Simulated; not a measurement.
## Strength of the C–Si bond: Si(CH3)F2 → CH3 + SiF2

Species: Si(CH3)F2, doublet; CH3 (methyl radical) `[CH3]`, doublet; SiF2 `F[Si]F`, singlet. 

Shapes, held fixed at every level: PBE0-D4/def2-TZVP. Programs: an electronic-structure code. The zero-point and thermal change to 298 K, harmonic and unscaled (PBE0-D4/def2-TZVP), is -14.6 kJ/mol.

```
               level                    kind  ΔH(298 K) (kJ/mol)  less CCSD(T)/CBS estimate core time (sum over the molecules)
         HF/def2-SVP            Hartree–Fock              +147.0                      -31.3                                  –
   PBE-D4/def2-TZVPP                     GGA              +189.7                      +11.4                              7.3 s
  wB97M-V/def2-TZVPP  range-separated hybrid              +166.6                      -11.7                               22 s
   B2PLYP/def2-TZVPP           double hybrid              +171.9                       -6.4                               10 s
        MP2/def2-SVP     perturbation theory              +183.0                       +4.7                                  –
    CCSD(T)/def2-SVP   coupled cluster or CI              +159.9                      -18.4                              9.3 s
CCSD(T)/CBS estimate   coupled cluster or CI              +178.3                        0.0                            3.2 min
```

The highest level, CCSD(T)/CBS estimate, gives ΔH(298 K) = +178.3 kJ/mol; the levels span +147.0 to +189.7. A fragment pairs its electrons up again, so this isn't a typical strength of such a bond. The column of differences is taken from that level and isn't an error. No measured value is set beside it here. Open shells run unrestricted unless RO is named. The CBS estimate extrapolates MP2 from def2-TZVPP and def2-QZVPP and adds CCSD(T) − MP2 in the triple-zeta set, cores frozen. Core time is wall time times threads, on shared x86 and Arm servers, and rough.

Timing: 15 of the runs behind this (inputs of 3 to 7 atoms) took 0.3 to 61 s of wall time each (median 2.5 s), on 2 threads (processor not recorded). For example: CCSD(T)/def2-SVP single point (3 runs), 0.3 to 4 s each; PBE-D4/def2-TZVPP single point (3 runs), 0.45 to 2.5 s each; wB97M-V/def2-TZVPP single point (3 runs), 1.4 to 7 s each; PBE0-D4/def2-TZVP vibrational analysis (3 runs), 3.1 to 61 s each. This isn't a like-for-like benchmark. The program was a development build.
